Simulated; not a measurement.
The same path of C2H8BN (12 atoms, charge 0, multiplicity 1) was run 3 times with different band settings. The coordinate that changes most is the dihedral H6–B1–N2–C4.

All numbers below come from RKS revPBE-D4/6-31G*.

Relaxed end points:

```xyz
12
Properties=species:S:1:pos:R:3
B -0.116 1.592 0.021
N -0.009 0.194 0.005
C -0.583 -0.672 1.036
C 0.689 -0.551 -1.044
H 0.391 2.224 -0.875
H -0.713 2.119 0.930
H -1.315 -1.377 0.594
H -1.090 -0.059 1.794
H 0.206 -1.274 1.527
H 0.000 -1.253 -1.552
H 1.097 0.150 -1.786
H 1.520 -1.147 -0.616
```

```xyz
12
Properties=species:S:1:pos:R:3
B 0.424 1.458 0.505
N 0.058 0.177 0.065
C -1.121 -0.539 0.554
C 0.816 -0.582 -0.930
H -0.265 2.007 1.331
H 1.416 1.969 0.043
H -1.814 -0.768 -0.279
H -1.646 0.078 1.297
H -0.831 -1.499 1.023
H 1.169 -1.543 -0.506
H 0.185 -0.816 -1.810
H 1.686 0.004 -1.259
```

Common settings: optimiser quadratic models (default); start path IDPP; force threshold 0.05 eV/Å; end points relaxed.

| run | movable images | climbing image | spring | iteration limit |
| --- | --- | --- | --- | --- |
| 1 | 7 | yes | 5.0 eV/Å² | 56 |
| 2 | 1 | no | 5.0 eV/Å² | 60 |
| 3 | 7 | yes | 20.0 eV/Å² | 59 |

Task: What does each run give, and how far can it be trusted?

Result: Run 1: converged after 28 iterations, highest image 1.520 eV above the first end. The profile has 2 maxima (images 2, 4) with wells between them (image 3): this band takes more than one step, which may be the mechanism or a detour left from its start path. Neighbouring images differ by up to 1.4 eV, so the band resolves the path poorly. A vibrational analysis at the climbing image gives one clearly imaginary mode, 563i cm⁻¹: a first-order saddle point.
Run 2: converged after 5 iterations, highest image 1.802 eV above the first end. The dihedral H6–B1–N2–C4 jumps by 90° between images 0 and 1, so the path isn't resolved there. Neighbouring images differ by up to 1.8 eV, so the band resolves the path poorly. No image climbed, so the highest image needn't sit at the top of the path. So few images can step over the top or miss a turn of the path.
Run 3: converged after 26 iterations, highest image 1.520 eV above the first end. The profile has 2 maxima (images 2, 4) with wells between them (image 3): this band takes more than one step, which may be the mechanism or a detour left from its start path. Neighbouring images differ by up to 1.4 eV, so the band resolves the path poorly. Another band between the same ends (7 images) ends at a top of the same energy, where a vibrational analysis finds 1 clearly imaginary mode.

Wall-clock times: revPBE-D4/6-31G* relaxation (2 runs, 12 atoms), 36 to 38 s each; revPBE-D4/6-31G* vibrational analysis, 1.7 min; revPBE-D4/6-31G* path search (3 runs, 12 atoms), 16 s to 7 min each. They ran on one thread of Arm Neoverse V2. Launch command: `dft run input.yaml --threads 1 --pin off --max-ram 2048MiB --backend cpu --events-out ev --progress --plain --runs-dir out`. Each time covers all that its run computed. The hosts were shared with other jobs. The program was a development build.
